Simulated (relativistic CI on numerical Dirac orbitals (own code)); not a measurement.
# Ra⁶⁴⁺: q coefficients and field-shift factors

Calculated at this level of theory: Dirac-Coulomb-Breit CI, KLI orbitals optimised for each configuration, derivatives by finite differences, unscaled Slater integrals, QED left out (own radial code, finite nucleus).

Configuration list (outside the closed core [Ne]): 3s2 3p6 3d6, 3s2 3p5 3d7, 3s2 3p4 3d8, 3s 3p6 3d7, 3p6 3d8, 3s 3p5 3d8, 3s2 3p6 3d5 4s, 3s2 3p6 3d5 4p. Levels of other configurations are missing.

With x = (α/α₀)² − 1 an excitation energy changes as ω = ω₀ + qx; K = 2q/ω₀ is the relative enhancement. Terms are leading LS components, so labels can repeat. The field-shift factor is F = δν/δ⟨r²⟩ for the transition from the lowest level.

Lowest level 3s2 3p6 3d6 3F_4.

| Level | ω₀ (cm⁻¹) | q (cm⁻¹) | K | F (GHz/fm²) |
| --- | --- | --- | --- | --- |
| 3s2 3p6 3d6 3P_2 | 85093 | 16380 | 0.385 | -0.708 |
| 3s2 3p6 3d6 3P_0 | 287865 | 54480 | 0.378 | 4.75 |
| 3s2 3p6 3d6 5D_3 | 1219453 | 1.334e+06 | 2.19 | 72 |
| 3s2 3p6 3d6 5D_4 | 1222562 | 1.314e+06 | 2.15 | 72.1 |
| 3s2 3p6 3d6 5D_1 | 1271505 | 1.344e+06 | 2.11 | 72.5 |
| 3s2 3p6 3d6 3H_6 | 1296604 | 1.287e+06 | 1.98 | 72.8 |
| 3s2 3p6 3d6 3G_5 | 1300255 | 1.299e+06 | 2 | 72.5 |
| 3s2 3p6 3d6 3F_2 | 1378061 | 1.324e+06 | 1.92 | 71.1 |
| 3s2 3p6 3d6 3D_3 | 1393706 | 1.32e+06 | 1.89 | 73 |
| 3s2 3p6 3d6 3P_0 | 1481400 | 1.316e+06 | 1.78 | 72.9 |
| 3s2 3p6 3d6 1G_4 | 1539275 | 1.328e+06 | 1.73 | 75.6 |
| 3s2 3p6 3d6 3P_1 | 1554477 | 1.351e+06 | 1.74 | 75 |
| 3s2 3p6 3d6 1D_2 | 1558464 | 1.352e+06 | 1.74 | 75.6 |

At this charge energies of transitions that change n are usually good to better than 1 %, and those within a shell (Δn = 0) to a few per cent.
